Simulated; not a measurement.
Results of a calculation; reference values are marked as such.
Species: Mg II. Configuration: [Ne] 3s1 (the NIST ground configuration). Code: a radial shooting solver on a logarithmic mesh with Libxc functionals. Model: Dirac Kohn-Sham, PBEsol, spin-unpolarised, spherical densities, point nucleus; speed of light set to 1370.36 atomic units (10 times the physical value, a model run).

Unscreened Slater integrals over Kohn-Sham orbitals (hartree). Large and small components are both included. Empty in this configuration: 3p1/2.

F0(3s1/2,3s1/2): 0.32137
F0(3s1/2,2p3/2): 0.42701
G1(3s1/2,2p3/2): 0.026478
F0(3s1/2,2p1/2): 0.42701
G1(3s1/2,2p1/2): 0.026478
F0(3s1/2,2s1/2): 0.42613
G0(3s1/2,2s1/2): 0.020543
F0(3s1/2,3p1/2): 0.28427
G1(3s1/2,3p1/2): 0.18278
F0(2p3/2,2p3/2): 1.3452
F2(2p3/2,2p3/2): 0.60747
F0(2p3/2,2p1/2): 1.3452
G2(2p3/2,2p1/2): 0.60748
F0(2p3/2,2s1/2): 1.3154
G1(2p3/2,2s1/2): 0.78973
F0(2p3/2,3p1/2): 0.35014
G2(2p3/2,3p1/2): 0.017185
F0(2p1/2,2p1/2): 1.3452
F0(2p1/2,2s1/2): 1.3154
G1(2p1/2,2s1/2): 0.78974
F0(2p1/2,3p1/2): 0.35014
G0(2p1/2,3p1/2): 0.018645
F0(2s1/2,2s1/2): 1.3001
F0(2s1/2,3p1/2): 0.34889
G1(2s1/2,3p1/2): 0.014985
F0(3p1/2,3p1/2): 0.25834

The run behind this needed 0.07 s of wall time on one thread (processor not recorded).
